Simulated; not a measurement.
Reactions of `N[SiH2][AlH2]`.

Calculated with an electronic-structure code (gas phase, PBE0-D4/def2-TZVP geometries, no zero-point term in ΔE). CBS: MP2 limit from def2 TZ/QZ plus the TZ coupled-cluster correction, frozen cores. This one scheme is used for every species. Elements past krypton have def2 core potentials. For Te outer-core shells are correlated without core-valence functions, which leaves a few kJ/mol of doubt a bond. One conformer a species, not always the lowest.

Q: Order these by ΔE at CCSD(T)/CBS, lowest first. (Best estimate.)
A. `N[SiH2][AlH2]` + `B[TeH]` → `B[Te][SiH2]N` + `[AlH3]`
B. `N[SiH2][AlH2]` + PH₃ → `[AlH2][SiH2]P` + NH₃
C. `N[SiH2][AlH2]` + `N[SiH](O)O` → `N[SiH2]O[SiH](N)O` + `[AlH3]`
D. `N[SiH2][AlH2]` + `C[SiH2]C` → `C[SiH2][CH2][AlH2]` + `N[SiH3]`
E. `N[SiH2][AlH2]` + `N=C[SiH3]` → `[AlH2]/[N]=C\[SiH3]` + `N[SiH3]`
F. `N[SiH2][AlH2]` + SiH₄ → `[AlH2][SiH2][SiH3]` + NH₃
G. `N[SiH2][AlH2]` + `CCO` → `CC[O][AlH2]` + `N[SiH3]`

A: G (-1.52 eV), C (-1.41 eV), E (-0.93 eV), A (-0.70 eV), D (-0.19 eV), B (+0.09 eV), F (+0.20 eV).

Largest T1 diagnostic: 0.015, for `B[TeH]`.

Wall-clock times of runs on species here: PBE0-D4/def2-TZVP vibrational analysis (16 runs), 6 s to 3.3 min each. They ran on 2 to 4 threads of various AMD EPYC, Arm Neoverse and Intel Xeon processors (where recorded). Some shared hosts; development build.
